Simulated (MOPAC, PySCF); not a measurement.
C$_{2}$H$_{6}$BN, SMILES `N(=B)CC`, neutral singlet in the gas phase. 

Cartesian coordinates (Å):
```xyz
10

B      2.0036     1.0168    -0.1721
N      1.1043     0.2323     0.1431
C      0.0440    -0.6358     0.4851
C     -1.3164    -0.0923     0.0518
H      2.8591     1.7536    -0.4672
H      0.0444    -0.8006     1.5678
H      0.2118    -1.6139     0.0220
H     -1.5128     0.8695     0.5271
H     -1.3448     0.0493    -1.0293
H     -2.1100    -0.7874     0.3325
```
Charge 0, spin multiplicity 1.

All levels are single points at this geometry (B3LYP-D3(BJ)/def2-TZVP); Pople sets use spherical d functions. Orbital energies aren't observables, and empty levels follow the basis.

```json
[
 {"level": "B3LYP-D3(BJ)/def2-TZVP in PySCF", "HOMO (eV)": "-7.47", "LUMO (eV)": "0.49", "gap (eV)": "7.96", "dipole (D)": "0.43", "vertical IE, Delta-SCF (eV)": "10.00"},
 {"level": "PBE-D3(BJ)/def2-TZVP in PySCF", "HOMO (eV)": "-6.44", "LUMO (eV)": "-0.13", "gap (eV)": "6.31", "dipole (D)": "0.62", "vertical IE, Delta-SCF (eV)": "9.85"},
 {"level": "B3LYP/6-311+G** in PySCF", "HOMO (eV)": "-7.47", "LUMO (eV)": "0.02", "gap (eV)": "7.50", "dipole (D)": "0.45", "vertical IE, Delta-SCF (eV)": "–"},
 {"level": "B3LYP/6-31G* in PySCF", "HOMO (eV)": "-7.18", "LUMO (eV)": "1.37", "gap (eV)": "8.56", "dipole (D)": "0.52", "vertical IE, Delta-SCF (eV)": "9.85"},
 {"level": "BP86/6-31G* in PySCF", "HOMO (eV)": "-6.25", "LUMO (eV)": "0.49", "gap (eV)": "6.73", "dipole (D)": "0.69", "vertical IE, Delta-SCF (eV)": "–"},
 {"level": "PBE/6-31G* in PySCF", "HOMO (eV)": "-6.14", "LUMO (eV)": "0.57", "gap (eV)": "6.71", "dipole (D)": "0.71", "vertical IE, Delta-SCF (eV)": "9.71"},
 {"level": "SVWN5/6-31G* in PySCF", "HOMO (eV)": "-6.26", "LUMO (eV)": "0.38", "gap (eV)": "6.64", "dipole (D)": "0.77", "vertical IE, Delta-SCF (eV)": "9.86"},
 {"level": "HF/3-21G in PySCF", "HOMO (eV)": "-10.52", "LUMO (eV)": "5.46", "gap (eV)": "15.98", "dipole (D)": "0.40", "vertical IE, Delta-SCF (eV)": "–"},
 {"level": "HF/6-31G* in PySCF", "HOMO (eV)": "-10.49", "LUMO (eV)": "5.36", "gap (eV)": "15.85", "dipole (D)": "0.09", "vertical IE, Delta-SCF (eV)": "8.66"},
 {"level": "HF/STO-3G in PySCF", "HOMO (eV)": "-8.80", "LUMO (eV)": "10.62", "gap (eV)": "19.42", "dipole (D)": "0.58", "vertical IE, Delta-SCF (eV)": "–"},
 {"level": "AM1 in MOPAC", "HOMO (eV)": "-10.16", "LUMO (eV)": "1.91", "gap (eV)": "12.07", "dipole (D)": "0.25", "vertical IE, Delta-SCF (eV)": "–"},
 {"level": "PM3 in MOPAC", "HOMO (eV)": "-11.14", "LUMO (eV)": "2.26", "gap (eV)": "13.40", "dipole (D)": "2.66", "vertical IE, Delta-SCF (eV)": "–"},
 {"level": "PM6 in MOPAC", "HOMO (eV)": "-10.28", "LUMO (eV)": "1.75", "gap (eV)": "12.03", "dipole (D)": "1.15", "vertical IE, Delta-SCF (eV)": "–"}
]
```
